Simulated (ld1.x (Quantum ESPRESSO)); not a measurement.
How hard is this Eu ultrasoft potential?

europium (Eu), ultrasoft, made with ld1.x (Quantum ESPRESSO) 7.5 (PBEsol, scalar-relativistic). Core [Kr] 4d10 4f6, reference 5s2 5p6 5d1 6s1 6p1. Waves: 5s (bound): rcut 2.20, rcutus 2.85 bohr; 6s (bound): rcut 2.20, rcutus 2.85 bohr; 5p (bound): rcut 2.40, rcutus 3.00 bohr; 6p (bound): rcut 2.40, rcutus 3.00 bohr; 5d (bound): rcut 3.40, rcutus 3.90 bohr; 5d channel at 1.15 Ry: rcut 3.40, rcutus 3.90 bohr. Local part: all-electron potential smoothed inside 3.50 bohr (lloc = -1). Core correction: Bessel-smoothed model core, default radius (core density twice the valence density). Augmentation charge: PSQ, inside the norm-conserving radii.

The pseudo-atom Hamiltonian at the reference potential is diagonalised in spherical Bessel functions j_l(qr) that vanish at 20 bohr, with q² up to the cutoff. All-electron valence levels (Ry): 5s -3.6408, 6s -0.3525, 5p -2.0518, 6p -0.1402, 5d -0.2691.

Question: How do the lowest levels (Ry) of each channel move with the cutoff, and are there ghosts?

Answer:

```
cutoff (Ry)     s #1     s #2     s #3     p #1     p #2    p #3     d #1    f #1  Σ f·Δε (mRy)
          8  -3.6404  -0.3249  -0.0162  -2.0504  -0.1067  0.0357  -0.2690  0.0782          70.4
         10  -3.6405  -0.3458  -0.0199  -2.0515  -0.1167  0.0324  -0.2691  0.0782          32.7
         12  -3.6407  -0.3517  -0.0209  -2.0515  -0.1311  0.0280  -0.2691  0.0782          11.7
         15  -3.6408  -0.3521  -0.0210  -2.0518  -0.1396  0.0255  -0.2691  0.0782           1.5
         18  -3.6408  -0.3523  -0.0210  -2.0518  -0.1397  0.0255  -0.2691  0.0782           1.0
         21  -3.6408  -0.3525  -0.0211  -2.0518  -0.1399  0.0254  -0.2691  0.0782           0.5
         25  -3.6408  -0.3525  -0.0211  -2.0518  -0.1402  0.0254  -0.2691  0.0782           0.1
         30  -3.6408  -0.3525  -0.0211  -2.0518  -0.1402  0.0254  -0.2691  0.0782           0.1
        400  -3.6408  -0.3526  -0.0211  -2.0518  -0.1402  0.0254  -0.2691  0.0782           0.0
```

Result: no extra level below or beside the all-electron valence levels (s, p, d, f tested); 10 mRy is reached at 15 Ry and 1 mRy at 21 Ry.

Test run stopped at test 2 of 7 (negative rho), 1 before it not solved.

Time and hardware: the run behind this took 3.9 s of wall time on one thread (processor not recorded).
